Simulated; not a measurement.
Program: an electronic-structure code.

Input:

```yaml
crystal:
  periodic: [false, false, false]
  atoms:
    - { symbol: C, position_ang: [-1.4882, 1.354, -0.4117] }
    - { symbol: C, position_ang: [-0.4804, 0.6488, -0.3535] }
    - { symbol: C, position_ang: [0.5521, -0.0972, -0.2924] }
    - { symbol: C, position_ang: [0.8451, -1.2081, 0.6907] }
    - { symbol: I, position_ang: [2.1045, 0.3028, -1.6245] }
    - { symbol: H, position_ang: [-1.4764, 2.4199, -0.8262] }
    - { symbol: H, position_ang: [-2.4729, 1.0298, -0.0889] }
    - { symbol: H, position_ang: [0.9611, -2.151, 0.1632] }
    - { symbol: H, position_ang: [1.641, -1.0172, 1.3807] }
    - { symbol: H, position_ang: [-0.1028, -1.3331, 1.3655] }
basis:
  gaussian: { orbitals: def2-SVP }
hamiltonian:
  xc: lda
neb:
  order_check: false
  images: 5
  f_tol: 0.05
  max_iterations: 8
  final_atoms:
    - { symbol: C, position: [-1.4882, 1.354, -0.4117] }
    - { symbol: C, position: [-0.4804, 0.6488, -0.3535] }
    - { symbol: C, position: [0.5521, -0.0972, -0.2924] }
    - { symbol: C, position: [0.8451, -1.2081, 0.6907] }
    - { symbol: I, position: [2.1045, 0.3028, -1.6245] }
    - { symbol: H, position: [-1.4764, 2.4199, -0.8262] }
    - { symbol: H, position: [-2.4729, 1.0298, -0.0889] }
    - { symbol: H, position: [0.9611, -2.151, 0.1632] }
    - { symbol: H, position: [1.641, -1.0172, 1.3807] }
    - { symbol: H, position: [0.37068, 1.22219, 0.0139] }
  initial_path: idpp
```

Launched with:

```bash
$ dft run input.yaml --threads 2 --pin off --max-ram 3072MiB --backend cpu --events-out ev --progress --plain --runs-dir out
```

Question: Does this input run?

Answer: The program refused the input.

```
Error: 10 input errors — fix all and re-run
  1. invalid value for `neb.final_atoms`: atom 0 takes position alone, and under basis.gaussian position_ang alone
  2. invalid value for `neb.final_atoms`: atom 1 takes position alone, and under basis.gaussian position_ang alone
  3. invalid value for `neb.final_atoms`: atom 2 takes position alone, and under basis.gaussian position_ang alone
  4. invalid value for `neb.final_atoms`: atom 3 takes position alone, and under basis.gaussian position_ang alone
  5. invalid value for `neb.final_atoms`: atom 4 takes position alone, and under basis.gaussian position_ang alone
  6. invalid value for `neb.final_atoms`: atom 5 takes position alone, and under basis.gaussian position_ang alone
  7. invalid value for `neb.final_atoms`: atom 6 takes position alone, and under basis.gaussian position_ang alone
  8. invalid value for `neb.final_atoms`: atom 7 takes position alone, and under basis.gaussian position_ang alone
  9. invalid value for `neb.final_atoms`: atom 8 takes position alone, and under basis.gaussian position_ang alone
 10. invalid value for `neb.final_atoms`: atom 9 takes position alone, and under basis.gaussian position_ang alone
```

The LDA/def2-SVP path search behind this (10 atoms in its input) lasted 0.04 s of wall time on 2 threads of AMD EPYC 9R14 (Zen 4). The host was shared, and the program was a development build.
